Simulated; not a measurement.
Reaction (redistribution): `[OH][Mo]([F])(=[S])([Cl])[Cl]` + `CO[SiH](N)N` → `C[O][Mo]([OH])([F])(=[S])[Cl]` + `N[SiH](N)Cl`

Isolated molecules relaxed with PBE0-D4/def2-TZVP; ΔE leaves out vibrations. CBS: MP2 limit from def2 TZ/QZ plus the TZ coupled-cluster correction, frozen cores. DFT in def2-TZVPP. B3LYP here is the variant with VWN-RPA as its local correlation; programs differ in this. def2 core potentials past Kr. For Mo outer-core shells are correlated without core-valence functions, which leaves a few kJ/mol of doubt a bond. One conformer a species, not always the lowest.

```tsv
level	ΔE (kcal/mol)	difference from CCSD(T)/CBS
r2SCAN-D4	-7.0	-1.6
PBE0-D4	-6.0	-0.6
B3LYP-D4	-5.4	0.0
ωB97X-V	-6.6	-1.2
ωB97M-V	-5.4	0.0
r2SCAN	-7.0	-1.6
B3LYP	-5.6	-0.2
HF/def2-TZVPP	-4.0	1.4
MP2/def2-TZVPP	-3.3	2.1
SCS-MP2/def2-TZVPP	-3.5	1.9
CCSD/def2-TZVPP	-5.5	-0.1
CCSD(T)/def2-TZVPP	-6.1	-0.7
SCS-MP2/def2-QZVPP	-3.0	2.4
HF/CBS(def2)	-3.5	1.9
MP2/CBS(def2)	-2.6	2.8
CCSD/CBS(def2)	-4.8	0.6
CCSD(T)/CBS	-5.4	0
```

Largest T1 diagnostic among the species: 0.025, so the coupled-cluster value is less sure than usual.

From PBE to PBE0 (25 % exact exchange), in def2-TZVPP and without D4, ΔE moves by +1.0 kcal/mol.

CCSD(T)/CBS has its own doubt, a few kJ/mol and more with outer-core shells, so smaller differences from it don't rank the levels.

Wall times of runs on species here (7 to 13 atoms): PBE0-D4/def2-TZVPP single point (4 runs), 3 to 15 s each on 2 to 8 threads, plus one NVIDIA H100 GPU for 2 of the runs; CCSD(T)/def2-TZVPP single point (4 runs), 23 s to 4 min each on 2 to 8 threads, plus one NVIDIA H100 GPU for 2 of the runs. They ran on AMD EPYC 7R13 or Arm Neoverse V1 (where recorded). Some hosts and some GPUs were shared with other jobs. The program was a development build.
